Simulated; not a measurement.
Values are calculated unless marked as measured or tabulated.
All-electron atom: the bromine ion Br4+ in [Ar] 3d10 4s1.5 4p1 4d0.5 (fractional occupations, a model configuration).

Level of theory: Dirac Kohn-Sham, PBEsol, spin-unpolarised, spherical densities, finite nucleus; open shells fill j = l - 1/2 first; Fermi nuclear charge, rms radius 4.1629 fm (a radial shooting solver on a logarithmic mesh with Libxc functionals).

Energy parts (eV):
total: -70748.548
kinetic: 72545.629
electron-nucleus: -169211.041
Hartree: 28332.862
exchange-correlation: -2415.999

Orbitals (lengths in bohr, moments of r in powers of bohr; <r^-3> diverges for s and p1/2; r(90%) holds 90 % of the orbital's charge):
orbital  occ.  eigenvalue (eV)  <r^-3>   <1/r>  r(90%)     <r^2>
1s1/2       2        -13361.24       -   35.64  0.0765  0.002463
2s1/2       2        -1787.870       -   7.951   0.293   0.04234
2p1/2       2        -1616.209       -   7.921   0.266   0.03253
2p3/2       4        -1568.739    1298   7.661   0.272   0.03398
3s1/2       2        -293.7794       -   2.607   0.821    0.3493
3p1/2       2        -234.0378       -   2.491   0.849    0.3623
3p3/2       4        -227.1798   189.2   2.429   0.865    0.3757
3d3/2       4        -123.3407   24.09   2.175   0.957    0.4184
3d5/2       6        -122.2427   23.30   2.159   0.963    0.4239
4s1/2     1.5         -68.6487       -  0.8934    2.17     2.529
4p1/2       1         -54.0689       -  0.7953    2.43     3.132
4p3/2       0         -53.2274   23.42  0.7825    2.47     3.218
4d3/2     0.5         -32.3187   2.142  0.5920    3.27     5.531
4d5/2       0         -32.2222   2.088  0.5901    3.28     5.567
5s1/2       0         -27.9852       -  0.4201    4.51     11.39
5p1/2       0         -23.3433       -  0.3769    5.05     14.25
5p3/2       0         -23.1037   6.685  0.3727    5.09     14.53

The highest occupied level is 4d3/2 at -32.319 eV. The configuration is held as typed, so some empty levels lie below it. The density falls to 0.001 e/bohr^3 at r = 3.27 bohr. The electron density at the nucleus is 4.429e+04 e/bohr^3. Summed over all electrons, <r^2> = 17.13 bohr^2, which gives a Langevin (diamagnetic) susceptibility term of -13.6 x 10^-6 cm^3/mol.

Run on one thread of a shared host, so times are rough (Arm Neoverse V2): 0.1 s of CPU time, 0.1 s wall, 14 iterations on 2189 mesh points.
